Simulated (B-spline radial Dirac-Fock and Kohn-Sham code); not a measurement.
# K-line shifts caused by a second vacancy in Sg

System: neutral seaborgium, configuration 1s2 2s2 2p6 3s2 3p6 3d10 4s2 4p6 4d10 4f14 5s2 5p6 5d10 5f14 6s2 6p6 6d4 7s2 (predicted ground configuration).

Input of the calculation (task.json; shells as n, l, electrons):

```json
{"items": [{
  "Z": 106,
  "q": 0,
  "cfg": [[1, 0, 2], [2, 0, 2], [2, 1, 6], [3, 0, 2], [3, 1, 6], [3, 2, 10], [4, 0, 2], [4, 1, 6], [4, 2, 10], [4, 3, 14], [5, 0, 2], [5, 1, 6], [5, 2, 10], [5, 3, 14], [6, 0, 2], [6, 1, 6], [6, 2, 4], [7, 0, 2]],
  "A": 269,
  "rrms": 5.9666,
  "do": ["binding", "quiet", "double"]
}]}
```

Run with: `python xray_run.py task.json out`

The computed values come from a radial B-spline solver: multi-electron Dirac-Fock with separately optimised hole states, Breit and Lamb-shift corrections added in first order. Each two-hole energy is an average over J within one jj subconfiguration, not an observable level; in light atoms, where LS coupling holds, the j-resolved values are not observed lines, and for a K spectator the Kα1 hypersatellite is nearly forbidden. Correlation and solid-state effects are left out.

Lines without a spectator: Kα2 (K-L2) 132949.8 eV, Kα1 (K-L3) 140818.9 eV, Kβ3 (K-M2) 156484.3 eV, Kβ1 (K-M3) 158376.2 eV. Shifts in eV with one spectator hole (a dash: not computed, or left out as unreliable):

```
spectator hole      Kα2      Kα1      Kβ3      Kβ1
        K (1s)  +1846.0  +2179.7  +2456.3  +2537.6
    L2 (2p1/2)   +287.9   +452.0        –   +713.6
    L3 (2p3/2)   +118.3   +165.3   +358.7        –
    M2 (3p1/2)        –    +82.1   +125.2   +152.4
    M3 (3p3/2)   +21.95        –    +71.1    +78.5
    M4 (3d3/2)    +4.94    +4.85        –        –
    M5 (3d5/2)    -1.50    +5.82        –        –
```
